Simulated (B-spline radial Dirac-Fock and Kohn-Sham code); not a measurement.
Binding energies of W⁶⁺

System: tungsten as W⁶⁺ in the configuration [Xe] 4f14, inside a Watson sphere of charge -6 and radius 1.6 Å (a model of the Madelung potential; inside it an electron's potential energy is raised by 54.0 eV); nuclear rms radius 5.3658 fm (A = 184).

Level of theory: relaxed Dirac-Fock hole states (ΔSCF) with Breit and QED corrections and a finite nucleus; a radial B-spline solver. Correlation and solid-state effects are left out. Energies are counted from the vacuum level.

All terms are in eV, carry their sign (relaxation lowers the binding energy) and add up to the binding energy; ⟨r⟩ is the mean radius of the orbital in the initial state.

| subshell | −ε (Koopmans) | relaxation | Gaunt | retardation | self-energy | vacuum polarisation | binding energy | ⟨r⟩ (bohr) |
| --- | --- | --- | --- | --- | --- | --- | --- | --- |
| K (1s) | 69990.9 | -85.33 | -252.13 | 22.98 | -148.18 | 28.10 | 69556.3 | 0.018 |
| L1 (2s) | 12235.7 | -49.95 | -27.51 | 1.93 | -21.33 | 3.79 | 12142.6 | 0.077 |
| L2 (2p1/2) | 11675.8 | -54.43 | -47.39 | 5.06 | -0.13 | 0.16 | 11579.1 | 0.064 |
| L3 (2p3/2) | 10320.3 | -51.35 | -32.54 | 6.88 | -1.56 | -0.14 | 10241.6 | 0.072 |
| M1 (3s) | 2896.9 | -27.16 | -4.91 | 0.30 | -4.89 | 0.85 | 2861.1 | 0.200 |
| M2 (3p1/2) | 2648.6 | -28.17 | -8.74 | 0.83 | -0.13 | 0.04 | 2612.5 | 0.190 |
| M3 (3p3/2) | 2351.0 | -26.53 | -5.70 | 1.28 | -0.39 | -0.04 | 2319.6 | 0.205 |
| M4 (3d3/2) | 1938.7 | -29.22 | -3.73 | 0.33 | 0.35 | -0.04 | 1906.4 | 0.180 |
| M5 (3d5/2) | 1874.6 | -28.64 | -2.49 | 0.36 | 0.18 | -0.04 | 1844.0 | 0.184 |
| N1 (4s) | 647.8 | -9.70 | -1.00 | 0.07 | -1.17 | 0.20 | 636.2 | 0.450 |
| N2 (4p1/2) | 543.7 | -9.52 | -1.80 | 0.18 | -0.01 | 0.01 | 532.6 | 0.456 |
| N3 (4p3/2) | 474.1 | -8.43 | -1.07 | 0.28 | -0.07 | -0.01 | 464.8 | 0.487 |
| N4 (4d3/2) | 302.8 | -8.08 | -0.49 | 0.04 | 0.09 | -0.01 | 294.4 | 0.505 |
| N5 (4d5/2) | 289.8 | -7.72 | -0.24 | 0.05 | 0.05 | -0.01 | 281.9 | 0.516 |
| N6 (4f5/2) | 73.61 | -6.61 | 0.13 | -0.04 | 0.06 | -0.01 | 67.15 | 0.587 |
| N7 (4f7/2) | 71.20 | -6.42 | 0.22 | -0.04 | 0.05 | -0.01 | 65.01 | 0.596 |
| O1 (5s) | 114.0 | -1.03 | -0.16 | 0.01 | -0.21 | 0.04 | 112.6 | 1.059 |
| O2 (5p1/2) | 78.63 | -0.93 | -0.25 | 0.02 | 0.01 | 0.00 | 77.48 | 1.143 |
| O3 (5p3/2) | 67.38 | -0.74 | -0.14 | 0.04 | 0.00 | 0.00 | 66.54 | 1.223 |

For the deepest level, K (1s), the Breit terms make up -0.329 % of the binding energy, QED -0.173 % and orbital relaxation -0.123 %.

Values without a named source are computed, but for edge energies of neutral atoms, which are taken from tables.
